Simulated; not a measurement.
All-electron atom: Po in [Hg] 6p3 7p1 (not the ground configuration).

Method: Dirac Kohn-Sham, PBE, spin-unpolarised, spherical densities, finite nucleus; open shells are shared between the two j in proportion to 2j + 1; Fermi nuclear charge, rms radius 5.5628 fm; computed with a radial shooting solver on a logarithmic mesh with Libxc functionals.

Energy parts (eV):
total: -605184.25
kinetic: 710106.84
electron-nucleus: -1535812.20
Hartree: 231590.84
exchange-correlation: -11069.72

Orbitals (lengths in bohr, moments of r in powers of bohr; r(max) is where P^2 peaks; r(90%) holds 90 % of the orbital's charge):
\begin{tabular}{lrrrrrr}
orbital & occ. & eigenvalue (eV) & r(max) & <1/r> & <r> & r(90%) \\ \hline
1s1/2 & 2 & -93039.99 & 0.009480 & 105.1 & 0.01554 & 0.0285 \\
2s1/2 & 2 & -16782.01 & 0.05549 & 26.11 & 0.06468 & 0.102 \\
2p1/2 & 2 & -16139.91 & 0.04041 & 26.08 & 0.05291 & 0.0887 \\
2p3/2 & 4 & -13683.81 & 0.04836 & 20.52 & 0.06208 & 0.101 \\
3s1/2 & 2 & -4076.252 & 0.1562 & 9.569 & 0.1681 & 0.248 \\
3p1/2 & 2 & -3783.815 & 0.1453 & 9.483 & 0.1587 & 0.239 \\
3p3/2 & 4 & -3232.011 & 0.1612 & 8.026 & 0.1754 & 0.263 \\
3d3/2 & 4 & -2751.315 & 0.1250 & 7.927 & 0.1521 & 0.237 \\
3d5/2 & 6 & -2634.776 & 0.1293 & 7.608 & 0.1571 & 0.243 \\
4s1/2 & 2 & -951.7020 & 0.3501 & 4.074 & 0.3700 & 0.531 \\
4p1/2 & 2 & -823.5827 & 0.3472 & 3.965 & 0.3704 & 0.538 \\
4p3/2 & 4 & -686.6925 & 0.3793 & 3.462 & 0.4052 & 0.587 \\
4d3/2 & 4 & -477.9176 & 0.3696 & 3.269 & 0.4079 & 0.607 \\
4d5/2 & 6 & -452.3702 & 0.3793 & 3.157 & 0.4189 & 0.623 \\
4f5/2 & 6 & -180.8737 & 0.3325 & 2.836 & 0.4261 & 0.672 \\
5s1/2 & 2 & -176.1755 & 0.7543 & 1.718 & 0.8104 & 1.15 \\
4f7/2 & 8 & -174.8960 & 0.3369 & 2.794 & 0.4321 & 0.682 \\
5p1/2 & 2 & -131.0319 & 0.7871 & 1.599 & 0.8595 & 1.23 \\
5p3/2 & 4 & -103.9111 & 0.8622 & 1.414 & 0.9469 & 1.36 \\
5d3/2 & 4 & -40.1806 & 0.9817 & 1.145 & 1.151 & 1.72 \\
5d5/2 & 6 & -36.7323 & 1.011 & 1.102 & 1.190 & 1.78 \\
6s1/2 & 2 & -21.3941 & 1.779 & 0.6404 & 2.021 & 2.92 \\
6p1/2 & 1 & -11.5845 & 2.057 & 0.5295 & 2.418 & 3.57 \\
6p3/2 & 2 & -8.8021 & 2.316 & 0.4620 & 2.739 & 4.05 \\
7p1/2 & 0.333333 & -1.3238 & 7.437 & 0.1461 & 8.317 & 12.0 \\
7p3/2 & 0.666667 & -1.1527 & 8.120 & 0.1344 & 8.992 & 12.9 \\
\end{tabular}

The highest occupied level is 7p3/2 at -1.153 eV. The electron density at the nucleus is 3.216e+06 e/bohr^3.

Cost: the calculation behind this took 0.25 s of wall time on one thread (processor not recorded).
